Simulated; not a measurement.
`[NH2][GaH][SeH]` + `CCF` → `C[CH](F)[GaH][NH2]` + H₂Se  (formal exchange of groups at a Ga–Se bond)

Program: an electronic-structure code. Geometries: PBE0-D4/def2-TZVP. ΔE: electronic, gas phase. CCSD(T)/CBS adds triple-zeta CCSD(T) − MP2 to the extrapolated MP2 energy (def2 sets, frozen cores). For Ga, Se outer-core shells are correlated without core-valence functions, which leaves a few kJ/mol of doubt a bond. Scalar relativity is left out up to krypton. Each species was taken in one conformer, which may not be the lowest.

```csv
species,CCSD(T)/CBS(def2) energy (Eh)
`[NH2][GaH][SeH]`,-4381.81164
`CCF`,-178.90141
`C[CH](F)[GaH][NH2]`,-2158.76250
H₂Se,-2401.89790
```

Work out ΔE.

ΔE = (-2158.76250) + (-2401.89790) − (-4381.81164) − (-178.90141) = 0.05265 Eh = +33.0 kcal/mol.

Largest T1 diagnostic among the species: 0.013.

From PBE to PBE0 (25 % exact exchange), in def2-TZVPP and without D4, ΔE moves by +2.0 kcal/mol. The D4 term adds −0.8 kcal/mol with B3LYP and −0.5 kcal/mol with PBE0; it sums over pairs of atoms, weighted by their polarisabilities, and B3LYP, whose exchange is more repulsive, gets the larger term.

B3LYP here is the variant with VWN-RPA as its local correlation; programs differ in this.

Wall-clock times of runs on species here (3 to 12 atoms): PBE0-D4/def2-TZVPP single point (4 runs), 0.56 to 3.8 s each; CCSD(T)/def2-TZVPP single point (4 runs), 1.4 s to 5.9 min each. They ran on 2 to 4 threads of AMD EPYC 7R13 or Arm Neoverse V2 (where recorded). Some hosts were shared, and the program was a development build.
